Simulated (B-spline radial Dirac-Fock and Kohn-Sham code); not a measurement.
Core and valence levels of Db⁶⁶⁺

System: the Db⁶⁶⁺ ion, configuration 1s2 2s2 2p6 3s2 3p6 3d10 4s2 4p6 4d3 (predicted ground configuration); nuclear rms radius 5.9599 fm (A = 268).

Input of the calculation (task.json; shells as n, l, electrons):

```json
{"items": [{
  "Z": 105,
  "q": 66,
  "cfg": [[1, 0, 2], [2, 0, 2], [2, 1, 6], [3, 0, 2], [3, 1, 6], [3, 2, 10], [4, 0, 2], [4, 1, 6], [4, 2, 3]],
  "A": 268,
  "rrms": 5.9599,
  "do": ["binding"]
}]}
```

Run with: `python xray_run.py task.json out`

Calculated with a B-spline atomic structure program, using relaxed Dirac-Fock hole states (ΔSCF) with Breit and QED corrections and a finite nucleus. Correlation and solid-state effects are left out. Energies are counted from the vacuum level.

All terms are in eV, carry their sign (relaxation lowers the binding energy) and add up to the binding energy; ⟨r⟩ is the mean radius of the orbital in the initial state.

```
subshell  −ε (Koopmans)  relaxation    Breit      QED  binding energy  ⟨r⟩ (bohr)
      1s       166132.6      -76.63  -775.54  -414.42        164866.0       0.011
      2s        36216.5      -30.15  -106.06   -75.42         36004.8       0.045
   2p1/2        35216.9      -36.77  -173.91   -11.85         34994.3       0.036
   2p3/2        27628.0      -27.94   -82.30   -11.05         27506.7       0.048
      3s        12471.5       -7.68   -24.24   -17.95         12421.6       0.118
   3p1/2        12021.4       -8.97   -38.98    -3.41         11970.1       0.110
   3p3/2        10144.2       -6.49   -17.98    -3.37         10116.3       0.130
   3d3/2         9473.3       -8.80   -16.64     0.99          9448.9       0.111
   3d5/2         9126.7       -7.89   -11.41     0.21          9107.7       0.117
      4s         5858.8       -1.17    -8.12    -5.93          5843.6       0.239
   4p1/2         5642.3       -1.36   -12.63    -1.09          5627.2       0.233
   4p3/2         5010.0       -0.98    -5.74    -1.16          5002.1       0.263
      4d         4646.6       -1.08    -4.03     0.13          4641.7       0.258
```

For the deepest level, K (1s), the Breit terms make up -0.470 % of the binding energy, QED -0.251 % and orbital relaxation -0.046 %.

Spin-orbit splittings: 2p 7487.6 eV, 3p 1853.8 eV, 3d 341.2 eV, 4p 625.1 eV.

Going to the tabulated ground configuration of the next ion removes an electron from N4,5 (4d), computed at 4641.7 eV. NIST lists 4710 ± 40 eV as the ionisation energy of this species (theoretical), +68.34 eV from the computed value. Where a p, d or f shell is open in either ion the computed value averages over both j values and all terms, while the table refers to the lowest levels; that difference holds spin-orbit splitting (largest in heavy or highly charged ions), term energies where several electrons share open shells, and correlation, and it can reach 10 % or more.
